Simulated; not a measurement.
Consider the atomization: `F/C=[CH]\[GeH2][F]` → 2 C• + 2 F• + Ge• + 4 H•.

Isolated molecules relaxed with PBE0-D4/def2-TZVP; ΔE leaves out vibrations. CCSD(T)/CBS adds triple-zeta CCSD(T) − MP2 to the extrapolated MP2 energy (def2 sets, frozen cores). This one scheme is used for every species, atoms too. DFT in def2-TZVPP. B3LYP here is the variant with VWN-RPA as its local correlation; programs differ in this. Open shells (•) are unrestricted, without spin–orbit coupling. Spin–orbit coupling would lower the free atoms: a little for C, F; clearly for Ge. For Ge outer-core shells are correlated without core-valence functions, so the limit isn't a true one: a few kJ/mol of doubt a bond, and 10 to 20 or more in all where bonds break to atoms. Scalar relativity is left out up to krypton. Each species was taken in one conformer, which may not be the lowest.

```
   level  ΔE (kcal/mol)
B3LYP-D4          791.2
  B2PLYP          786.8
     PBE          810.6
   B3LYP          785.0
```

**Question.** What does CCSD(T)/CBS give? (Best estimate.)

**Answer.** The program gave: +796.3 kcal/mol. The listed levels differ from it by -5.1, -9.5, 14.3, -11.3 kcal/mol.

Largest T1 diagnostic among the species: 0.012.

In def2-TZVPP, CCSD(T) changes the Hartree–Fock value by +207.4 kcal/mol (the triples alone add +13.9 kcal/mol) and MP2 changes it by +225.8 kcal/mol; breaking electron pairs costs correlation energy, which Hartree–Fock lacks. From PBE to PBE0 (25 % exact exchange), in def2-TZVPP and without D4, ΔE moves by −19.6 kcal/mol: exact exchange takes away binding that semilocal exchange gives to molecules. The D4 term adds +6.2 kcal/mol with B3LYP and +3.2 kcal/mol with PBE0; it sums over pairs of atoms, weighted by their polarisabilities, and B3LYP, whose exchange is more repulsive, gets the larger term.

For atomizations the MP2-based limit and the directly extrapolated one differ by several kJ/mol either way, and by 10 to 25 for some Ge, Se and Sn compounds, so smaller differences from it don't rank the levels.

Wall-clock times of runs on species here (9 atoms): PBE0-D4/def2-TZVPP single point, 3.3 s; B3LYP-D4/def2-TZVPP single point, 4.5 s; CCSD(T)/def2-TZVPP single point, 3 min; PBE0-D4/def2-TZVP relaxation, 3.6 min. They ran on 4 threads of Arm Neoverse V1. The hosts were shared, and the program was a development build.
